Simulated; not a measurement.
Someone proposes this structure and relaxes it. AsH4, start shape: tetrahedral.

```xyz
5

As     0.0000     0.0000     0.0000
H      0.0000     0.0000     1.4937
H      1.4083     0.0000    -0.4979
H     -0.7041     1.2196    -0.4979
H     -0.7041    -1.2196    -0.4979
```
Charge 0, spin multiplicity 2.

### Question
Does this structure survive relaxation with frozen-core CCSD(T)/def2-TZVP, unrestricted, and what comes out?

### Answer
After 25 energy evaluations the energy has fallen by 1.85 eV and it ends as separated AsH3 + H (closest contact As1···H5 4.7 Å), SMILES [AsH3].[H]. Against the intended bonding: No longer counted as bonds: As1–H5 (1.49 → 4.72 Å). The end point (C3v): very flat minimum (lowest mode 9 cm⁻¹; its symmetry is not resolved).

Final geometry:
```xyz
5

As     0.2034     0.3629     0.1476
H      0.3918     0.6795     1.6215
H      1.6557     0.6735    -0.1731
H     -0.2393     1.7814    -0.1689
H     -2.0115    -3.4974    -1.4271
```

Another start of this set ends 0.072 eV lower at this level (four-coordinate with largest angles of 173° and 97°; C2v). At the end point <S²> of the reference = 0.75. Which piece holds the spin is not read from the run. Distances between the pieces and their soft modes are only loosely converged. Bonds are judged by distance (1.2 times the sum of covalent radii, 1.32 for bridging hydrogen, 1.5 where pieces are held stiffly; atoms across a flat four-ring of two O, N, S or halogen bridges, and doubly bridged s-block atoms, are not joined).
